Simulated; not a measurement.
## Ligand exchange: GeH4 + C2H2F3I → GeH3I + C2H3F3

Species: GeH4 (germane) `[GeH4]`, singlet; C2H2F3I (1,1,1-trifluoro-2-iodoethane) `FC(F)(F)CI`, singlet; GeH3I `[GeH3][I]`, singlet; C2H3F3 (1,1,1-trifluoroethane) `CC(F)(F)F`, singlet. The partners trade H for I: Ge–H and C–I bonds give way to Ge–I and C–H.

Shapes, held fixed at every level: PBE0-D4/def2-TZVP. Programs: an electronic-structure code. The zero-point and thermal change to 298 K, harmonic and unscaled (PBE0-D4/def2-TZVP), is +9.1 kJ/mol.

| level | kind | ΔH(298 K) (kJ/mol) | less CCSD(T)/def2-TZVPP | core time (sum over the molecules) |
| --- | --- | --- | --- | --- |
| HF/def2-TZVPP | Hartree–Fock | -159.5 | -26.3 | – |
| SPW92/def2-TZVPP | LDA | -131.2 | +2.0 | 8.4 s |
| PBE0-D4/def2-TZVPP | global hybrid | -142.4 | -9.2 | 19 s |
| wB97X-V/def2-TZVPP | range-separated hybrid | -138.3 | -5.1 | 48 s |
| CCSD(T)/def2-SVP | coupled cluster or CI | -139.6 | -6.4 | 51 s |
| CCSD/def2-TZVPP | coupled cluster or CI | -136.9 | -3.7 | – |
| CCSD(T)/def2-TZVPP | coupled cluster or CI | -133.2 | 0.0 | 21 min |

The highest level, CCSD(T)/def2-TZVPP, gives ΔH(298 K) = -133.2 kJ/mol; the levels span -159.5 to -131.2. The column of differences is taken from that level and isn't an error. No measured value is set beside it here. For atoms past krypton def2 sets carry core potentials with scalar relativity. Relativity is left out for Ge unless named. Correlated rows may include outer-core shells of Ge, I, which these sets cover unevenly. Core time is wall time times threads, on shared x86 and Arm servers, and rough.

Timing: 24 timed runs behind this (inputs of 5 to 8 atoms) took 0.4 s to 4.8 min of wall time each (median 2.6 s), on 2 to 4 threads of Arm Neoverse V2 or Intel Xeon Platinum 8488C (where recorded). Of these: PBE0-D4/def2-TZVPP single point (4 runs), 0.7 to 2.8 s each; PBE0-D4/def2-TZVP vibrational analysis (4 runs), 13 s to 2.1 min each. This isn't a like-for-like benchmark. Some hosts were shared with other jobs. The program was a development build.
